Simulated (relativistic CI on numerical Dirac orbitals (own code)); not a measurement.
## What each ingredient does to the levels of Ds VII

Base calculation: Dirac-Coulomb-Breit CI, KLI orbitals optimised for each configuration, a model potential for QED, unscaled Slater integrals.

Configurations in the expansion (outside the closed core [Xe] 4f14 5d10 5f14 6s2): 6p⁶6d⁴, 6p⁶6d³7s, 6p⁶6d³6f, 6p⁶6d³7p, 6p⁶6d²7s7p, 6p⁵6d⁵, 6p⁶6d³6g, 6p⁶6d³7d, 6p⁶6d³8s, 6p⁶6d³8p, 6p⁶6d²6f7s, 6p⁶6d³7f, 6p⁶6d³5g, 6p⁶6d²7s², 6p⁶6d6f7s², 6p⁶6d7s²7p, 6p⁶6d6g7s², 6p⁶6d7s²7d, 6p⁶6d²7p², 6p⁶6d7s7p², 6p⁶6d6f7p², 6p⁶6d7p³, 6p⁶6d6g7p², 6p⁶6d7p²7d. Double excitations out of closed p, d and f shells are left out; levels of such configurations are missing from the list, as are those of other unlisted configurations, and high levels can miss mixing partners.

Variants: (1) one mean potential for all configurations. Shifts of the energy above 6p⁶6d⁴ ³P0, in cm⁻¹, for the lowest level and the first level of each name with at least 55 % of one term (blank where a level changes its place among those of its configuration and J or its character, or is not in the variant):

| Level | Base | Δ(1) |
| --- | --- | --- |
| 6p⁶6d⁴ ³P0 | 0.0 | 0.0 |
| 6p⁶6d⁴ ⁵D1 | 17229.3 | -168.4 |
| 6p⁶6d⁴ ⁵D2 | 26970.0 | -211.1 |
| 6p⁶6d⁴ ⁵D0 | 43588.3 | -323.5 |
| 6p⁶6d⁴ ³H5 | 54005.9 | -319.2 |
| 6p⁶6d⁴ ³H6 | 57561.2 | -324.1 |
| 6p⁶6d⁴ ³G4 | 60727.3 | -324.8 |
| 6p⁶6d³7s ⁵F1 | 69575.1 | -620.4 |
| 6p⁶6d⁴ ³G5 | 80051.6 | -481.1 |
| 6p⁶6d⁴ ³D1 | 80120.9 | -443.8 |
| 6p⁶6d⁴ ¹I6 | 83081.5 | -473.2 |
| 6p⁶6d³7s ⁵F4 | 97407.0 | -592.8 |
| 6p⁶6d³7s ⁵P3 | 115365.5 | -585.5 |
| 6p⁶6d³7s ³P0 | 115676.6 | -513.5 |
| 6p⁶6d³7s ³H6 | 133978.9 | -572.0 |
| 6p⁶6d³7s ³D3 | 141361.9 | -539.0 |

At this charge configurations can still be misplaced by up to about 7 % of their energy. Terms inside the open d or f shell come out 10 to 20 % too wide with unscaled integrals. Levels and lines within the n = 5 or 6 shells can be off by up to 10 % or somewhat more, and those that change n by about 2 %, since core polarisation is missing.

Ionisation energy from the two ground configurations alone: base 82.14 eV.

LS names give the leading component of a level, which can be under half, so a name can repeat, a term be missing and a line seem to break the LS rules.

Cost: of two timed runs behind this, the shorter needed 3 s of wall time and the longer 7.7 s, on one thread of Arm Neoverse N1. The hosts were shared with other jobs, which can slow a run.
